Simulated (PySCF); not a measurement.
# TDDFT excited states: C7H3NSe2

Compound: C₇H₃NSe₂.
Structure used (PBE0-D3(BJ)/def2-SVP), in Å, numbered top down from 1:
```xyz
13
C7H3NSe2 angstrom
C     -2.794   -1.460   -0.068
C     -2.005   -0.541    0.026
C     -1.049    0.502    0.139
C     -1.472    1.861    0.062
N     -1.772    2.982    0.006
C      0.288    0.222    0.322
Se     0.913   -1.544    0.428
C      2.697   -1.007    0.650
C      2.988    0.300    0.670
Se     1.605    1.552    0.476
H     -3.499   -2.266   -0.152
H      3.445   -1.795    0.758
H      3.999    0.695    0.795
```

Theory: PySCF 2.14.0, density-fitted response routines, TDDFT CAM-B3LYP/def2-SVPD, vertical, gas phase, core orbitals frozen in the response. Relativistic effects, spin–orbit coupling among them, are left out although an element past zinc is present.

Predict the UV-vis stick spectrum at this level.

```
state  E (eV)  ν̃ (cm⁻¹)       f  symmetry  main configurations (H = HOMO, L = LUMO)
   S1    3.73      30090  0.0002         –                               H→L+1 (94%)
   S2    3.83      30870   0.325        A′                                 H→L (97%)
   S3    4.76      38380   0.016        A′                               H→L+2 (92%)
   S4    4.94      39860  0.0000         –                H→L+3 (51%), H-1→L+1 (24%)
   S5    5.26      42470  0.0019         –                  H→L+5 (48%), H→L+8 (20%)
   S6    5.50      44340  0.0040        A″                               H-3→L (81%)
```

The lowest singlet comes at 332 nm (360 kJ/mol) in the ultraviolet; it is dark (f under 0.0005); its leading configuration is HOMO→LUMO+1 (94%). The most intense listed level is S2 at 3.83 eV (324 nm, f = 0.325), 0.10 eV above S1. Löwdin shares by element: HOMO selenium 35%, carbon 26% or more (atoms not listed hold the other 40%); LUMO carbon 44% or more, selenium 25% (atoms not listed hold the other 31%). Weighted by f, the mean energy of these states is 3.90 eV. The oscillator strengths of these states sum to 0.347; summed over the whole spectrum of an exact calculation they would give the number of electrons, 120 (Thomas–Reiche–Kuhn). The listed states span 1.77 eV, and the widest gap between neighbours is 0.93 eV (S2 to S3). Symmetry labels in Cs follow from the direction of the transition dipole and are given only for states with f of 0.002 or more. The window holds the lowest 6 singlets.

Cost: the TDDFT CAM-B3LYP/def2-SVPD run behind this (13 atoms in its input) took 2.5 min (wall time) on one thread (processor not recorded).
